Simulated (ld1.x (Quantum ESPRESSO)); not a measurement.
## V: PAW pseudisation with PBEsol, scalar-relativistic reference atom.

```
Element                 : vanadium
Generator               : ld1.x (Quantum ESPRESSO) 7.5
Type                    : PAW
Functional              : PBEsol
Relativity              : scalar-relativistic
Frozen core             : [Ne]
Valence charge          : 13
Reference configuration : 3s2 3p6 3d3 4s0.5 4p0 (charge +1.5)
Partial waves           : 3s (bound): rcut 1.55, rcutus 1.70 bohr; 4s (bound): rcut 1.55, rcutus 1.70 bohr; 3p (bound): rcut 1.35, rcutus 1.60 bohr; 4p (bound, empty): rcut 1.35, rcutus 1.60 bohr; 3d (bound): rcut 1.35, rcutus 1.55 bohr; 3d channel at -0.8 Ry: rcut 1.35, rcutus 1.55 bohr
Local potential         : all-electron potential smoothed inside 1.50 bohr (lloc = -1)
Core correction         : Bessel-smoothed model core inside 1.30 bohr
Augmentation charge     : PSQ, inside the norm-conserving radii
```

Problem. Does this generation succeed?

Solution. No. ld1.x (Quantum ESPRESSO) 7.5 stopped with "find_q: problem finding q": no Bessel wave vectors were found for the pseudised augmentation function at its matching radius.

Timing: the calculation behind this lasted 0.15 s of wall time on one thread (processor not recorded).
